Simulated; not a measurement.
## Telling isomers of C2H5FOSi apart by their spectra

These gas-phase data were calculated for one isomer of C2H5FOSi at PBE-D3(BJ)/def2-SVP (harmonic, unscaled wavenumbers; equilibrium rotational constants with average atomic masses):

| Item | Value |
| --- | --- |
| rotational constants | 11.64, 2.028, 1.895 GHz |
| all wavenumbers above 1500 cm⁻¹ | 3049, 3030, 2187, 2182, 2169 |

Candidates:

(1) `F[C@@H]1O[C@H]1[SiH3]`, a singlet
(2) `F[C@@H]1O[C@@H]1[SiH3]`, a singlet
(3) `F[C@@]1([SiH3])CO1`, a singlet

Question: Assign the data to one candidate and say why. Where the bands don't settle it, estimate the moments of inertia from typical bond lengths.

Answer: Candidate (1). The rotational constants decide: (2) would give 7.024, 2.821, 2.298 GHz; (3) would give 6.108, 3.198, 2.518 GHz.

The same quantities for all candidates:

|  | rotational constants (GHz) | wavenumbers above 1500 cm⁻¹ | E above the lowest, PBE-D3(BJ)/def2-SVP (kcal/mol) |
| --- | --- | --- | --- |
| (1) | 11.64, 2.028, 1.895 | 3049, 3030, 2187, 2182, 2169 | 0.4 |
| (2) | 7.024, 2.821, 2.298 | 3052, 3011, 2211, 2180, 2166 | 0.0 |
| (3) | 6.108, 3.198, 2.518 | 3116, 3012, 2198, 2193, 2179 | 1.6 |

Harmonic stretches to hydrogen usually lie a few per cent above observed fundamentals. Programs: an electronic-structure code.

Time and hardware: 6 timed runs behind this (inputs of 10 atoms) took 37 s to 3.1 min of wall time each (median 1.7 min), on 2 threads of AMD EPYC (Zen 3). Launch command: `dft run input.yaml --threads 2 --pin off --max-ram 5220MiB --events-out events.jsonl --progress --plain --runs-dir runs`. The hosts were shared, and the program was a development build.
